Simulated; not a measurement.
Reactions of `BCC[SiH2]C`.

Gas-phase electronic energies from the program, PBE0-D4/def2-TZVP geometries. CCSD(T)/CBS adds triple-zeta CCSD(T) − MP2 to the extrapolated MP2 energy (def2 sets, frozen cores). This one scheme is used for every species. DFT in def2-TZVPP. def2 core potentials past Kr. For Ga, Ge, Se, Te outer-core shells are correlated without core-valence functions, which leaves a few kJ/mol of doubt a bond. Scalar relativity is left out up to krypton. One conformer a species, not always the lowest.

| reaction | CCSD(T)/CBS(def2) (eV) |
| --- | --- |
| `BCC[SiH2]C` + `CBBC` → `CB[SiH2]C` + `BCCBC` | 0.00 |
| `BCC[SiH2]C` + `O[SiH]([SiH3])Cl` → `BO[SiH]([SiH3])Cl` + `CC[SiH2]C` | ? |
| `BCC[SiH2]C` + `C=C=NC` → `BCN=C=C` + `CC[SiH2]C` | ? |
| `BCC[SiH2]C` + `[SiH3]Cl` → `BCC[SiH2]Cl` + `C[SiH3]` | -0.11 |
| `BCC[SiH2]C` + `B[Se][SiH2]Cl` → `B[Se][SiH2]C` + `BCC[SiH2]Cl` | -0.15 |
| `BCC[SiH2]C` + `S[SiH2]CCl` → `BCC[SiH2]Cl` + `CC[SiH2]S` | -1.32 |
| `BCC[SiH2]C` + `[SiH3][GaH][SH]` → `B[S][GaH][SiH3]` + `CC[SiH2]C` | -0.90 |
| `BCC[SiH2]C` + `[SiH3][Te]CCl` → `C[SiH2][Te][SiH3]` + `BCCCCl` | -1.02 |
| `BCC[SiH2]C` + `N[CH2][GeH3]` → `CN[CH2][GeH3]` + `BCC[SiH3]` | ? |
| `BCC[SiH2]C` + `Cl[SiH2][SeH]` → `C[SiH2][SiH2][SeH]` + `BCCCl` | 1.37 |

Question: Fill in the missing values. (An estimate is asked.)

Answer: the program gave: `BCC[SiH2]C` + `O[SiH]([SiH3])Cl` → `BO[SiH]([SiH3])Cl` + `CC[SiH2]C`: -1.41 eV; `BCC[SiH2]C` + `C=C=NC` → `BCN=C=C` + `CC[SiH2]C`: -0.04 eV; `BCC[SiH2]C` + `N[CH2][GeH3]` → `CN[CH2][GeH3]` + `BCC[SiH3]`: +0.68 eV.

Largest T1 diagnostic: 0.014, for `B[S][GaH][SiH3]`.

Wall times of runs on species here (5 to 16 atoms): PBE0-D4/def2-TZVPP single point (27 runs), 0.7 to 6 s each on 2 to 4 threads; PBE0-D4/def2-TZVP vibrational analysis (18 runs), 13 s to 8.7 min each on 2 to 4 threads, plus one NVIDIA H100 GPU for one of the runs. They ran on various AMD EPYC, Arm Neoverse and Intel Xeon processors (where recorded). Some hosts and some GPUs were shared, and the program was a development build.
